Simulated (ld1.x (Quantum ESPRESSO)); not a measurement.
radium (Ra): one change to a TM potential, before and after

ld1.x (Quantum ESPRESSO) 7.5 input, shortened:

```
&input
   title='Ra', zed=88., rel=1, dft='PBE', iswitch=3,
   config='[Rn] 6d0.5 7s1.5 7p0'
 /
 &inputp
   pseudotype=2, tm=.true., lloc=0,
   nlcc=.true.
 /
3
7P  2  1   0.00   0.00  3.40  3.40  0.0
6D  3  2   0.50   0.00  4.20  4.20  0.0
7S  1  0   1.50   0.00  3.60  3.60  0.0
 &test
   configts(1)='6d0.5 7s1.5 7p0'
 /
```

All-electron outer shells of the reference configuration (PBE, scalar-relativistic, ld1.x):

```csv
shell,level (eV),outermost node (bohr),outermost maximum (bohr)
6s,-34.70,0.86,1.53
6p,-16.35,0.98,1.84
7s,-3.19,2.00,4.10
6d,-1.20,1.22,3.07
7p,-0.98,2.57,5.89
```

Change: wave 7p (bound): rc 3.40 bohr becomes 7p (bound): rc 2.92 bohr.

Cutoffs: the cutoffs (Ry, on a coarse ladder) from which the occupation-weighted sum of valence levels, in a spherical-Bessel basis at the reference potential, stays within 10 and 1 mRy of its value at 400 Ry; they do not see the model core or the augmentation charge, which bear on the density cutoff. Errors are all-electron minus pseudo energies relative to the spin-unpolarised reference configuration.

**Question.** How do hardness, ghosts and transferability respond?

**Answer.** Both files are so soft that the ladder of cutoffs tells neither apart; both files keep a bound ghost (p); of the 7 tests that both files solve, the error grows in 1 and shrinks in 1 by more than 15 % and 0.3 meV (median size 12.5 → 11.3 meV); the range in which the p phases agree widens (upper end 0.2 → 1.6).

```csv
quantity,base,changed
"cutoff, loose",6 Ry,6 Ry
"cutoff, tight",8 Ry,8 Ry
bound ghosts,p,p
"error for 6d0 7s2 7p0, meV [ΔE -0.99 eV]",-0.8,-0.8
"error for 6d0 7s1 7p0, meV [ΔE 4.46 eV]",-19,-19
"error for 6d0 7s1.5 7p0, meV [ΔE 1.18 eV]",-5.1,-5.1
"error for 6d0 7s0 7p1, meV [ΔE 7.52 eV]",-39,+11
"error for 6d0 7s0 7p2, meV [ΔE 3.82 eV]",-32,+85
"error for 6d1 7s1 7p0, meV [ΔE 0.99 eV]",-3.4,-3.4
"error for 6d1 7s0 7p0, meV [ΔE 6.09 eV]",-12,-12
s: phases at 4.56 bohr within 0.05 rad from the reference energy up to (Ry; the scan ends near 5),0.7,0.7
p: phases at 4.56 bohr within 0.05 rad from the reference energy up to (Ry; the scan ends near 5),0.2,1.6
d: phases at 4.56 bohr within 0.05 rad from the reference energy up to (Ry; the scan ends near 5),0.8,0.8
```

Base: The cutoffs count occupied waves only; the empty 7p level needs 21 Ry at the loose tolerance. Changed file: The cutoffs count occupied waves only; the empty 7p level needs 90 Ry at the loose tolerance. A true bound ghost makes a file unfit for plane-wave use even where its test errors are small: the radial tests pick states by their node count and pass the ghost by.

Timing: two timed runs behind this took 1.6 s of wall time each, on one thread (processor not recorded).
